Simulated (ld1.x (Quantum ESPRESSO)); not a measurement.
PBE PAW dataset for Pa, scalar-relativistic all-electron reference.

ld1.x (Quantum ESPRESSO) 7.5 was run on this input:

```
&input
   title='Pa', zed=91., rel=1, dft='PBE', iswitch=3,
   config='[Rn] 5f2 6d1 7s1.75 7p0.25',
   nld=4, rlderiv=3.10, eminld=-9.0, emaxld=5.0, deld=0.04
 /
 &inputp
   pseudotype=3, lpaw=.true., tm=.true., lloc=-2, rcloc=1.75,
   nlcc=.true., new_core_ps=.true., rcore=0.80,
   which_augfun='PSQ', rmatch_augfun_nc=.true.,
   file_pseudopw='Pa.UPF', file_wfcaegen='ae.wfc', file_wfcncgen='nc.wfc', file_beta='beta', file_chi='chi', file_wfcusgen='us.wfc'
 /
8
6S  1  0   2.00   0.00  2.15  2.85  0.0
7S  2  0   1.75   0.00  2.15  2.85  0.0
6P  2  1   6.00   0.00  2.40  2.85  0.0
7P  3  1   0.25   0.00  2.40  2.85  0.0
5D  3  2  10.00   0.00  1.20  1.25  0.0
6D  4  2   1.00   0.00  1.20  1.25  0.0
5F  4  3   2.00   0.00  1.00  1.15  0.0
5F  4  3   0.00   2.15  1.00  1.15  0.0
 &test
   configts(1)='5d10 5f2 6s2 6p6 6d1 7s1.75 7p0.25'
 /
```

Command:

```bash
ld1.x < Pa.in > Pa.out
```

The program printed (shortened: banner, matrices, multipoles, cross overlaps and the repeated all-electron block are left out):

```
Program LD1 v.7.5
     --------------------------- All-electron run ----------------------------

     Pa
     scalar relativistic calculation

     atomic number is 91.00
     dft =PBE   lsd =0 sic =0 latt =0  beta=0.20 tr2=1.0E-14
     Exchange-correlation= PBE
                           (   1   4   3   4   0   0   0)
     mesh =1291 r(mesh) = 100.90107 a.u. xmin = -7.00 dx = 0.01250
     1 Ry =  13.60569312 eV, c = 137.03599908

     n l     nl                  e(Ry)          e(Ha)          e(eV)
     1 0     1S 1( 2.00)     -8309.3938     -4154.6969   -113055.0626
     2 0     2S 1( 2.00)     -1547.1341      -773.5670    -21049.8313
     2 1     2P 1( 6.00)     -1289.2412      -644.6206    -17541.0202
     3 0     3S 1( 2.00)      -389.1191      -194.5595     -5294.2344
     3 1     3P 1( 6.00)      -317.3644      -158.6822     -4317.9625
     4 0     4S 1( 2.00)       -98.4250       -49.2125     -1339.1407
     4 1     4P 1( 6.00)       -74.9886       -37.4943     -1020.2712
     3 2     3D 1(10.00)      -254.2799      -127.1400     -3459.6544
     5 0     5S 1( 2.00)       -21.6819       -10.8409      -294.9970
     5 1     5P 1( 6.00)       -14.4987        -7.2494      -197.2649
     4 2     4D 1(10.00)       -51.1091       -25.5546      -695.3750
     6 0     6S 1( 2.00)        -3.3829        -1.6914       -46.0265
     5 2     5D 1(10.00)        -6.8688        -3.4344       -93.4543
     4 3     4F 1(14.00)       -25.6676       -12.8338      -349.2254
     6 1     6P 1( 6.00)        -1.6720        -0.8360       -22.7485
     5 3     5F 1( 2.00)        -0.1977        -0.0989        -2.6902
     6 2     6D 1( 1.00)        -0.1938        -0.0969        -2.6367
     7 0     7S 1( 1.75)        -0.3220        -0.1610        -4.3804
     7 1     7P 1( 0.25)        -0.0983        -0.0491        -1.3372

     final scf error:  9.8E-15 reached in  35 iterations

     Etot =  -54411.777138 Ry,  -27205.888569 Ha, -740309.942018 eV

     Ekin =   63786.943715 Ry,   31893.471858 Ha,  867865.581443 eV
     Encl = -137563.338734 Ry,  -68781.669367 Ha,-1871644.571784 eV
     Eh   =   20289.945028 Ry,   10144.972514 Ha,  276058.765538 eV
     Exc  =    -925.327148 Ry,    -462.663574 Ha,  -12589.717215 eV

     normalization and overlap integrals

     s(1S/1S) =  1.000000  <r> =   0.0139  <r2> =    0.0003  r(max) =   0.0082
     s(2S/2S) =  1.000000  <r> =   0.0582  <r2> =    0.0040  r(max) =   0.0492
     s(2P/2P) =  1.000000  <r> =   0.0541  <r2> =    0.0036  r(max) =   0.0419
     s(3S/3S) =  1.000000  <r> =   0.1502  <r2> =    0.0258  r(max) =   0.1390
     s(3P/3P) =  1.000000  <r> =   0.1543  <r2> =    0.0276  r(max) =   0.1407
     s(4S/4S) =  1.000000  <r> =   0.3258  <r2> =    0.1197  r(max) =   0.3093
     s(4P/4P) =  1.000000  <r> =   0.3506  <r2> =    0.1395  r(max) =   0.3293
     s(3D/3D) =  1.000000  <r> =   0.1403  <r2> =    0.0230  r(max) =   0.1152
     s(5S/5S) =  1.000000  <r> =   0.6818  <r2> =    0.5194  r(max) =   0.6467
     s(5P/5P) =  1.000000  <r> =   0.7680  <r2> =    0.6617  r(max) =   0.7147
     s(4D/4D) =  1.000000  <r> =   0.3642  <r2> =    0.1526  r(max) =   0.3334
     s(6S/6S) =  1.000000  <r> =   1.5090  <r2> =    2.5430  r(max) =   1.3863
     s(5D/5D) =  1.000000  <r> =   0.9067  <r2> =    0.9337  r(max) =   0.8201
     s(4F/4F) =  1.000000  <r> =   0.3622  <r2> =    0.1539  r(max) =   0.2906
     s(6P/6P) =  1.000000  <r> =   1.8628  <r2> =    3.9062  r(max) =   1.6514
     s(5F/5F) =  1.000000  <r> =   1.6084  <r2> =    3.3351  r(max) =   1.1070
     s(6D/6D) =  1.000000  <r> =   3.2997  <r2> =   13.0369  r(max) =   2.4636
     s(7S/7S) =  1.000000  <r> =   4.1136  <r2> =   19.1216  r(max) =   3.5400
     s(7P/7P) =  1.000000  <r> =   6.1243  <r2> =   43.1007  r(max) =   5.0236

     ------------------------ End of All-electron run ------------------------

     --------------------- Generating PAW atomic setup --------------------

      Generating local potential from pseudized AE potential:
      Matching radius rcloc =   1.7500
      Enforcing V''(0)=0 (lloc=-2)

      Local pseudo, rcloc= 1.758 Estimated cut-off energy=    10.20 Ry

      Computing core charge for nlcc:

       r > 0.81 : true rho core
      Core charge pseudized with two Bessel functions
      Integrated core pseudo-charge :  19.07
      Wfc-us  6S rcutus= 2.827  Estimated cut-off energy=     7.29 Ry
      Wfc-us  7S rcutus= 2.827  Estimated cut-off energy=    14.78 Ry
      Wfc-us  6P rcutus= 2.827  Estimated cut-off energy=    10.71 Ry
      Wfc-us  7P rcutus= 2.827  Estimated cut-off energy=    19.54 Ry
      Wfc-us  5D rcutus= 1.239  Estimated cut-off energy=    78.33 Ry
      Wfc-us  6D rcutus= 1.239  Estimated cut-off energy=   129.20 Ry
      Wfc-us  5F rcutus= 1.149  Estimated cut-off energy=   115.51 Ry
      Wfc-us  5F rcutus= 1.149  Estimated cut-off energy=   121.01 Ry

     Required augmentation: PSQ   radius:    2.850000

     Q pseudized with Bessel functions
     Expected ecutrho=     564.4069 due to l1=  3   l2=  3

     Estimated PAW energy =-1273.047986 Ryd

     ------------------- End of pseudopotential generation -------------------

     Computing logarithmic derivative in   3.10468
     Computing logarithmic derivative in   3.10468
     Computing the partial wave expansion
     R is outside the sphere for l=    0 j= 0.00
     R is outside the sphere for l=    0 j= 0.00
     R is outside the sphere for l=    1 j= 0.00
     R is outside the sphere for l=    1 j= 0.00
     R is outside the sphere for l=    2 j= 0.00
     R is outside the sphere for l=    2 j= 0.00
     R is outside the sphere for l=    3 j= 0.00
     R is outside the sphere for l=    3 j= 0.00

     ---------------------- Testing the pseudopotential ----------------------

     Pa
     scalar relativistic calculation

     atomic number is 91.00   valence charge is 23.00
     dft = SLA  PW   PBX  PBC   lsd =0 sic =0 latt =0  beta=0.20 tr2=1.0E-14
     mesh =1291 r(mesh) = 100.90107 xmin = -7.00 dx = 0.01250

     n l     nl             e AE (Ry)        e PS (Ry)    De AE-PS (Ry)
     3 2     5D   1(10.00)       -6.86876       -6.86871       -0.00005
     4 3     5F   1( 2.00)       -0.19772       -0.19769       -0.00004
     1 0     6S   1( 2.00)       -3.38289       -3.38285       -0.00004
     2 1     6P   1( 6.00)       -1.67198       -1.67196       -0.00003
     4 2     6D   1( 1.00)       -0.19379       -0.19377       -0.00002
     2 0     7S   1( 1.75)       -0.32195       -0.32195       -0.00000
     3 1     7P   1( 0.25)       -0.09828       -0.09828       -0.00000

     eps = 3.7E-15  iter =  7

     Etot =  -54411.777138 Ry,  -27205.888569 Ha, -740309.942018 eV
     Etotps = -1273.047958 Ry,    -636.523979 Ha,  -17320.699844 eV

     Ekin =     689.088959 Ry,     344.544479 Ha,    9375.532910 eV
     Encl =   -1352.950374 Ry,    -676.475187 Ha,  -18407.827594 eV
     Ehrt =     316.140748 Ry,     158.070374 Ha,    4301.314004 eV
     Ecxc =    -925.327291 Ry,    -462.663646 Ha,  -12589.719165 eV
     (Ecc =     -59.291598 Ry,     -29.645799 Ha,    -806.703281 eV)

     ---------------------- End of pseudopotential test ----------------------
```

Generation and configuration tests took about 4.1 s on one core of a shared server CPU.
